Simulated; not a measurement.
All-electron atom: At4+ in [Hg] 6p1.

Method: scalar-relativistic Kohn-Sham, exchange-only LDA, spin-polarised, spherical densities, point nucleus; open shells are filled with parallel spins first (spin-orbit coupling, left out, can overturn this in heavy ions); computed with a radial shooting solver on a logarithmic mesh with Libxc functionals.

Energy parts (eV):
| part | energy |
|---|---|
| total | -621609.06 |
| kinetic | 710683.37 |
| electron-nucleus | -1555344.93 |
| Hartree | 233639.34 |
| exchange | -10586.85 |

Orbitals (lengths in bohr, moments of r in powers of bohr; <r^-3> diverges for s and p1/2; r(max) is where P^2 peaks):
| orbital | occ. | eigenvalue (eV) | <1/r> | <r^-3> | r(max) | <r> |
|---|---|---|---|---|---|---|
| 1s up | 1 | -95910.59 | 107.3 | - | 0.009299 | 0.01529 |
| 1s down | 1 | -95910.56 | 107.3 | - | 0.009299 | 0.01529 |
| 2s up | 1 | -17421.61 | 25.23 | - | 0.05433 | 0.06431 |
| 2s down | 1 | -17421.60 | 25.23 | - | 0.05433 | 0.06431 |
| 2p up | 3 | -14823.92 | 21.85 | 34170 | 0.04557 | 0.05884 |
| 2p down | 3 | -14823.90 | 21.85 | 34170 | 0.04557 | 0.05884 |
| 3s up | 1 | -4280.800 | 9.338 | - | 0.1533 | 0.1660 |
| 3s down | 1 | -4280.783 | 9.338 | - | 0.1533 | 0.1660 |
| 3p up | 3 | -3544.192 | 8.369 | 8034 | 0.1543 | 0.1686 |
| 3p down | 3 | -3544.173 | 8.369 | 8034 | 0.1543 | 0.1686 |
| 3d up | 5 | -2827.388 | 7.832 | 952.1 | 0.1257 | 0.1529 |
| 3d down | 5 | -2827.371 | 7.832 | 952.1 | 0.1257 | 0.1529 |
| 4s up | 1 | -1038.323 | 4.042 | - | 0.3435 | 0.3634 |
| 4s down | 1 | -1038.295 | 4.042 | - | 0.3435 | 0.3634 |
| 4p up | 3 | -797.1261 | 3.611 | 2020 | 0.3638 | 0.3887 |
| 4p down | 3 | -797.0956 | 3.611 | 2020 | 0.3638 | 0.3887 |
| 4d up | 5 | -528.9029 | 3.254 | 213.7 | 0.3685 | 0.4066 |
| 4d down | 5 | -528.8694 | 3.254 | 213.8 | 0.3685 | 0.4066 |
| 4f up | 7 | -235.2483 | 2.883 | 45.01 | 0.3271 | 0.4178 |
| 4f down | 7 | -235.2119 | 2.883 | 45.02 | 0.3271 | 0.4178 |
| 5s up | 1 | -227.0899 | 1.747 | - | 0.7350 | 0.7875 |
| 5s down | 1 | -227.0108 | 1.747 | - | 0.7350 | 0.7874 |
| 5p up | 3 | -157.2060 | 1.503 | 413.9 | 0.8188 | 0.8939 |
| 5p down | 3 | -157.1068 | 1.504 | 414.2 | 0.8188 | 0.8933 |
| 5d up | 5 | -79.7870 | 1.179 | 31.50 | 0.9641 | 1.113 |
| 5d down | 5 | -79.5418 | 1.183 | 31.72 | 0.9634 | 1.109 |
| 6s up | 1 | -57.3291 | 0.7099 | - | 1.666 | 1.820 |
| 6s down | 1 | -56.2675 | 0.7165 | - | 1.655 | 1.808 |
| 6p up | 1 | -41.7090 | 0.5835 | 63.59 | 1.988 | 2.183 |
| 6p down | 0 | -40.3793 | 0.5876 | 65.02 | 1.974 | 2.174 |

The highest occupied level is 6p up at -41.709 eV. Spin moment in Bohr magnetons: 1. For comparison, the ionisation energy in NIST's Atomic Spectra Database is 50.390 eV (semi-empirical). In exact Kohn-Sham theory the highest level is minus the ionisation energy, but local and semilocal functionals leave it too shallow, through self-interaction and a potential that decays too fast; potentials with the right tail come closer. The density falls to 0.001 e/bohr^3 at r = 3.48 bohr.

The calculation behind this took 0.34 s of wall time on one thread (processor not recorded).
